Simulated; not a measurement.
All-electron atom: F I in [He] 2s2 2p5 (the NIST ground configuration).

Method: non-relativistic Kohn-Sham, BLYP, spin-polarised, spherical densities, point nucleus; open shells are filled with parallel spins first; computed with a radial shooting solver on a logarithmic mesh with Libxc functionals.

Energy parts (hartree):
total: -99.75809
kinetic: 99.52372
electron-nucleus: -238.63180
Hartree: 49.66507
exchange-correlation: -10.31509

Orbitals (lengths in bohr, moments of r in powers of bohr):
orbital  occ.  eigenvalue (hartree)     <r^4>    <r^2>     <r>
1s up       1             -24.39183  0.004639  0.04213  0.1767
1s down     1             -24.36556  0.004616  0.04204  0.1765
2s up       1              -1.11981     3.020    1.220   1.000
2s down     1              -1.05668     3.233    1.255   1.013
2p up       3              -0.43631     6.969    1.587   1.089
2p down     2              -0.37635     8.586    1.730   1.130

The highest occupied level is 2p down at -10.241 eV. Spin moment in Bohr magnetons: 1.

The calculation behind this took 0.11 s (wall time) on one thread (processor not recorded).
